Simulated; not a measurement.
Reaction (substitution at a C–C bond): `C[C]1(F)[NH][AlH]1` + CH₃SH → `CS[C]1(F)[NH][AlH]1` + CH₄

Gas-phase electronic energies from the program, PBE0-D4/def2-TZVP geometries. CBS: MP2 limit from def2 TZ/QZ plus the TZ coupled-cluster correction, frozen cores. This one scheme is used for every species. DFT in def2-TZVPP. Each species was taken in one conformer, which may not be the lowest.

**Question.** Is it downhill or uphill in electronic energy at CCSD(T)/CBS, and by how much? (Best estimate.)

**Answer.** The calculation gave: Downhill: ΔE = -8.4 kJ/mol.

**Question.** What do these levels give: r2SCAN-D4, PBE0-D4, B2PLYP, PBE0, HF/def2-TZVPP, MP2/def2-TZVPP? (Estimate.)

**Answer.** The program gave: r2SCAN-D4 -12.6, PBE0-D4 -10.5, B2PLYP -7.0, PBE0 -6.5, HF/def2-TZVPP 5.7, MP2/def2-TZVPP -11.4 kJ/mol.

Largest T1 diagnostic among the species: 0.014.

The D4 term adds −7.2 kJ/mol with B3LYP and −4.0 kJ/mol with PBE0; it sums over pairs of atoms, weighted by their polarisabilities, and B3LYP, whose exchange is more repulsive, gets the larger term. In def2-TZVPP, CCSD(T) changes the Hartree–Fock value by −10.8 kJ/mol (the triples alone add −3.8 kJ/mol) and MP2 changes it by −17.2 kJ/mol. From PBE to PBE0 (25 % exact exchange), in def2-TZVPP and without D4, ΔE moves by +3.3 kJ/mol.

B3LYP here is the variant with VWN-RPA as its local correlation; programs differ in this.

Wall times of runs on species here (5 to 11 atoms): PBE0-D4/def2-TZVPP single point (4 runs), 0.25 to 3.1 s each; CCSD(T)/def2-TZVPP single point (4 runs), 0.55 s to 2.4 min each. They ran on 2 to 4 threads of various Arm Neoverse and Intel Xeon processors (where recorded). Some hosts were shared, so the times are rough. The program was a development build.
